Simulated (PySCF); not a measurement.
Input for PySCF:
```python
from pyscf import gto, scf, dft

mol = gto.M(
    atom='''
Si    0.47489047   -0.31017260    0.29742177
F     0.76406834    1.21301576    0.69099637
F     1.50738104   -0.55776084   -0.90061000
C    -1.27617208   -0.48532454   -0.33854693
C    -2.24938366    0.38729854   -0.11418193
H     0.89458061   -1.13472455    1.40618836
H    -1.50102596   -1.36639331   -0.92787210
H    -2.08561154    1.28094004    0.46584414
H    -3.24611965    0.25345593   -0.50516931
''',
    basis='cc-pvdz',
    verbose=4,
    max_memory=1800,
)

mf = dft.RKS(mol)
mf.xc = 'pbe0'
mf = mf.density_fit(auxbasis='def2-universal-jkfit')
mf.kernel()
```

### Question
Estimate the total energy that PySCF with DF-PBE0/cc-pVDZ returns for this input.

### Answer
-567.4816 Eh

### Question
What dipole moment does DF-PBE0/cc-pVDZ give?

### Answer
2.57 D

### Question
What is the computed number of basis functions (DF-PBE0/cc-pVDZ)?

### Answer
94
